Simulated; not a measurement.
A nudged elastic band was laid between two geometries of Cl2H3NSi + H2S (10 atoms, charge 0, multiplicity 1).

All numbers below come from RKS PBE-D4/6-31G*.

* movable images: 7
* climbing image: yes
* spring: 5.0 eV/Å²
* optimiser: quadratic models (default)
* start path: through a guess of the saddle point
* force threshold: 0.05 eV/Å
* iteration limit: 60
* end points: relaxed

Image 0:

```xyz
10
Properties=species:S:1:pos:R:3
Si 0.413 -0.042 -0.132
H 0.390 0.158 1.338
N 2.009 0.182 -0.725
H 2.773 -0.288 -0.237
H 2.176 0.213 -1.731
Cl -0.787 1.343 -1.103
Cl -0.435 -1.921 -0.507
S -3.029 -0.067 1.931
H -3.014 0.724 0.826
H -2.731 -1.174 1.200
```

Image 8:

```xyz
10
Properties=species:S:1:pos:R:3
Si -0.498 0.113 -1.050
H 0.004 -0.920 2.293
N 0.907 0.087 -0.054
H 1.690 -0.505 -0.339
H 1.231 0.972 0.341
Cl -0.389 1.250 -2.789
Cl -0.773 -1.860 -1.624
S -2.128 0.957 0.036
H -1.921 0.163 1.123
H -0.356 -1.128 2.921
```

Q: Which bonds break or form, and what moves?

A: Bonds broken: Si1–H2, S8–H10. Bonds formed: Si1–S8, H2–H10. Cl2H3NSi + H2S becomes Cl2H3NSSi + H2.

Q: What energy profile does the band end with?

A: The forces met the threshold. The highest image is number 4 of 0 to 8, 48.2 kcal/mol above the first end and 59.2 kcal/mol above the last; the last end lies 11.1 kcal/mol below the first. Neighbouring images differ by up to 1.8 eV, so the band resolves the path poorly. A vibrational analysis at the climbing image gives 2 clearly imaginary modes (1076i, 133i cm⁻¹): a point of higher order, so a lower path passes nearby. The orbitals stay closed-shell, which can raise the energy where a bond breaks towards radicals; this wasn't checked here.

| image | path coordinate (Å) | energy (kcal/mol) | Si1–H2 (Å) | S8–H10 (Å) | Si1–S8 (Å) |
| --- | --- | --- | --- | --- | --- |
| 0 | 0.00 | 0.0 | 1.48 | 1.36 | 4.01 |
| 1 | 1.43 | 0.5 | 1.48 | 1.36 | 3.95 |
| 2 | 2.87 | 1.3 | 1.49 | 1.36 | 4.04 |
| 3 | 4.30 | 6.5 | 1.50 | 1.36 | 3.58 |
| 4 | 5.73 | 48.2 | 1.75 | 1.71 | 2.50 |
| 5 | 6.90 | 8.8 | 2.62 | 2.35 | 2.21 |
| 6 | 8.06 | -6.1 | 3.13 | 3.08 | 2.15 |
| 7 | 9.23 | -10.5 | 3.49 | 3.70 | 2.13 |
| 8 | 10.39 | -11.1 | 3.53 | 3.98 | 2.13 |

Q: What is the geometry of the highest image?

A: 
```xyz
10
Properties=species:S:1:pos:R:3
Si -0.246 0.000 -0.286
H 0.056 -0.232 1.426
N 1.460 -0.078 -0.602
H 2.004 -0.835 -0.182
H 1.986 0.797 -0.640
Cl -0.551 1.831 -1.273
Cl -0.855 -1.854 -1.018
S -2.420 0.393 0.887
H -2.768 -0.918 0.987
H -0.897 0.024 1.560
```

The run took 7.6 min on 2 threads of Arm Neoverse V1 (shared host), peak memory 0.16 GiB.
